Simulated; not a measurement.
The numbers below are computed, except where a source is named.
All-electron atom: the krypton ion Kr3+ in [Ar] 3d10 4s2 4p3 (the NIST ground configuration).

Level of theory: Dirac Kohn-Sham, BLYP, spin-unpolarised, spherical densities, finite nucleus; open shells fill j = l - 1/2 first; Fermi nuclear charge, rms radius 4.1884 fm (a radial shooting solver on a logarithmic mesh with Libxc functionals).

Energy parts (eV):
part                       energy
total                  -75869.180
kinetic                 77919.803
electron-nucleus      -182006.677
Hartree                 30825.490
exchange-correlation    -2607.796

Orbitals (lengths in bohr, moments of r in powers of bohr; r(max) is where P^2 peaks):
| orbital | occ. | eigenvalue (eV) | r(max) | <r> | <1/r> |
|---|---|---|---|---|---|
| 1s1/2 | 2 | -14197.52 | 0.02707 | 0.04148 | 36.77 |
| 2s1/2 | 2 | -1904.445 | 0.1543 | 0.1832 | 8.228 |
| 2p1/2 | 2 | -1725.332 | 0.1211 | 0.1573 | 8.198 |
| 2p3/2 | 4 | -1671.451 | 0.1244 | 0.1613 | 7.913 |
| 3s1/2 | 2 | -303.6930 | 0.4669 | 0.5300 | 2.715 |
| 3p1/2 | 2 | -240.4388 | 0.4571 | 0.5331 | 2.601 |
| 3p3/2 | 4 | -232.4977 | 0.4659 | 0.5435 | 2.533 |
| 3d3/2 | 4 | -122.1450 | 0.4088 | 0.5515 | 2.288 |
| 3d5/2 | 6 | -120.8345 | 0.4115 | 0.5554 | 2.270 |
| 4s1/2 | 2 | -58.8753 | 1.297 | 1.465 | 0.9147 |
| 4p1/2 | 2 | -43.7075 | 1.431 | 1.649 | 0.8025 |
| 4p3/2 | 1 | -42.8092 | 1.456 | 1.676 | 0.7871 |

The highest occupied level is 4p3/2 at -42.809 eV. Summed over all electrons, <r^2> = 21.01 bohr^2, which gives a Langevin (diamagnetic) susceptibility term of -16.6 x 10^-6 cm^3/mol. The electron density at the nucleus is 4.944e+04 e/bohr^3.

Cost: the calculation behind this needed 0.11 s (wall time) on one thread (processor not recorded).
